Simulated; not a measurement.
CH7BOSi can be A, `BOC[SiH3]`, or B, `BO[SiH2]C`.

Isolated molecules relaxed with PBE0-D4/def2-TZVP; ΔE leaves out vibrations. CBS: MP2 limit from def2 TZ/QZ plus the TZ coupled-cluster correction, frozen cores. DFT in def2-TZVPP. B3LYP here is the variant with VWN-RPA as its local correlation; programs differ in this. Each species was taken in one conformer, which may not be the lowest.

A:

Z-matrix (Å, degrees):
```
C
O 1 1.424
Si 1 1.893 2 110.3
H 1 1.094 2 107.9 3 120.2
H 1 1.097 2 110.5 3 -122.4
B 2 1.340 1 122.3 3 113.9
H 3 1.484 1 110.2 2 58.9
H 3 1.486 1 109.3 2 -61.6
H 3 1.488 1 108.5 2 178.9
H 6 1.196 2 116.8 1 -179.0
H 6 1.203 2 120.2 1 1.1
```

B:

```xyz
11

B    -0.3827   -2.1695    0.5034
O    -0.6897   -0.9738   -0.0294
Si   -0.3224    0.5850    0.4195
C     0.6128    1.3998   -0.9601
H     0.2836   -2.2326    1.5053
H    -0.7872   -3.1554   -0.0478
H    -1.6126    1.2749    0.6709
H     0.4768    0.5525    1.6740
H     0.8287    2.4415   -0.7081
H     1.5620    0.8912   -1.1436
H     0.0308    1.3864   -1.8841
```

Question: Which isomer does CCSD(T)/CBS put lower? Give the gap. (An estimate is asked.)

Answer: The calculation gave: B, by 47.8 kcal/mol.

Question: Give E(B) − E(A) in kcal/mol with CCSD(T)/def2-SVP, CCSD/def2-TZVPP, LDA (SPW92), B3LYP, HF/def2-TZVPP, B2PLYP, PBE-D4. (An estimate is asked.)

Answer: Computed: CCSD(T)/def2-SVP -41.4, CCSD/def2-TZVPP -47.5, LDA (SPW92) -42.9, B3LYP -46.1, HF/def2-TZVPP -49.7, B2PLYP -47.4, PBE-D4 -43.2. None reverses the order clearly.

Question: Does the order hold for the free energy at 298.15 K (harmonic terms from PBE0-D4)? (Estimate.)

Answer: Computed: Yes: G(B) − G(A) = -47.3 kcal/mol, for one conformer each. Modes under 60 cm⁻¹, often nearly free rotors, make the harmonic entropy too high.

Largest T1 diagnostic: 0.014.

At CCSD(T), def2-SVP lies +6.4 kcal/mol from the extrapolated value and def2-TZVPP +0.9 kcal/mol. Leaving LDA and LC-ωPBE aside and taking each functional with its dispersion term where it has one, the values, not all of them listed here, spread over 5.6 kcal/mol, from BHLYP-D4 to revPBE-D4.

Wall times of runs on species here (11 atoms): revPBE-D4/def2-TZVPP single point (2 runs), 1 to 2.8 s each; PBE-D4/def2-TZVPP single point (2 runs), 1.3 to 3.5 s each; BHLYP-D4/def2-TZVPP single point (2 runs), 1.4 to 3.6 s each; CCSD(T)/def2-SVP single point (2 runs), 1.6 to 4.2 s each; PBE0-D4/def2-TZVP relaxation (2 runs), 19 to 38 s each; CCSD(T)/def2-TZVPP single point (2 runs), 98 s to 7.7 min each. They ran on 2 threads of AMD EPYC 9R45 or Arm Neoverse V1. The hosts were shared, and the program was a development build.
